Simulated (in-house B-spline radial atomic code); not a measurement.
RPA and G0W0 for Rf³⁺, [Rn] 5f14 7s1, highest spin, as one setting changes: the radius of a hard wall (bohr). Start: Hartree-Fock. A dash marks a level of low quasi-particle weight. Computed with a B-spline radial code for spherical atoms: all electrons, scalar-relativistic (spin-free one-electron X2C), finite nucleus, each spin shell either full or empty, empty states to l = 9 with an (l + 1/2)⁻⁴ tail; G0W0 by contour deformation at full frequency.

Without the two-electron picture change, the correlation of inner shells comes somewhat too large for so heavy an element.

RPA overbinds a lone outer s electron by self-correlation, and G0W0 tends to as well.

```
radius of a hard wall (bohr)  mean-field level (eV)  G0W0 level (eV)  RPA correlation (Eh)
                         3.5                -21.479    7s up -23.630               -9.3895
                           4                -26.651    7s up -28.499               -9.3743
                           5                      ?                ?                     ?
                           6                      ?                ?                     ?
                           8                 -30.60     7s up -32.00               -9.3492
                          12                 -30.61     7s up -32.00               -9.3466
```

(1) What belongs in the row for 5?

(2) What belongs in the row for 6?

## Answers

(1) mean-field level (eV): -29.887; G0W0 level (eV): 7s up -31.44; RPA correlation (Eh): -9.3593.

(2) mean-field level (eV): -30.49; G0W0 level (eV): 7s up -31.93; RPA correlation (Eh): -9.3532.

Run times: 6 timed runs behind this took 6.5 to 8.1 s of wall time each (median 7.1 s), on one thread (processor not recorded).
